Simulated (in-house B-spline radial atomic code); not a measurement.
## Fm III (Fm2+): [Rn] 5f12

Level of theory: Dirac-Kohn-Sham relativistic LDA, spherical fractional occupations, Fermi nucleus of rms radius 5.88517 fm; calculated with an all-electron radial atomic-structure program (B-spline basis).

Effective charges: Z_r = [3n² - l(l+1)]/(2<r>) from the radius, Z_e = n√(-2ε) from the energy, and Slater's rules. Values are occupation-weighted means over j. An effective charge above Z reflects the relativistic contraction of the inner shells.

| shell | electrons | ε (eV) | <r> (bohr) | Z_r | Z_e | Slater |
| --- | --- | --- | --- | --- | --- | --- |
| 1s | 2 | -140970 | 0.01208 | 124.21 | 101.79 | 99.70 |
| 2s | 2 | -27233 | 0.04975 | 120.61 | 89.48 | 95.85 |
| 2p | 6 | -22552 | 0.04728 | 105.74 | 81.43 | 95.85 |
| 3s | 2 | -7067.9 | 0.13 | 103.86 | 68.38 | 88.75 |
| 3p | 6 | -5766.8 | 0.1348 | 92.70 | 61.76 | 88.75 |
| 3d | 10 | -4531.9 | 0.1249 | 84.09 | 54.75 | 78.85 |
| 4s | 2 | -1893.5 | 0.2803 | 85.63 | 47.19 | 72.25 |
| 4p | 6 | -1462 | 0.3028 | 75.97 | 41.46 | 72.25 |
| 4d | 10 | -1005.4 | 0.3156 | 66.54 | 34.39 | 60.85 |
| 4f | 14 | -578.62 | 0.3054 | 58.93 | 26.09 | 49.45 |
| 5s | 2 | -445.58 | 0.5689 | 65.92 | 28.61 | 42.35 |
| 5p | 6 | -304.27 | 0.6398 | 57.05 | 23.64 | 42.35 |
| 5d | 10 | -150.41 | 0.7456 | 46.27 | 16.62 | 28.85 |
| 6s | 2 | -74.07 | 1.26 | 42.86 | 14.00 | 12.05 |
| 6p | 6 | -41.416 | 1.588 | 33.38 | 10.47 | 12.05 |
| 5f | 12 | -19.89 | 1.114 | 28.29 | 6.05 | 18.15 |

The least bound orbital is 5f7/2 at -19.04 eV, while the most diffuse is 6p3/2 (<r> = 1.68 bohr against 1.132 bohr): energy order and size order differ.

Spin-orbit splittings of the orbital energies (j = l + 1/2 above j = l - 1/2 when positive): 2p 5745 eV, 3p 1354 eV, 3d 262.2 eV, 4p 368.3 eV, 4d 65.83 eV, 4f 18.37 eV, 5p 96.05 eV, 5d 14.28 eV, 6p 14.58 eV, 5f 1.978 eV.

For the 1s electron the small component carries 15.4 % of the norm, the zero-frequency Breit interaction raises the level by 680 eV, self-energy by 491 eV, and vacuum polarisation lowers it by 139.3 eV.

Timing: the run behind this needed 1.2 s (wall time) on one thread (processor not recorded).
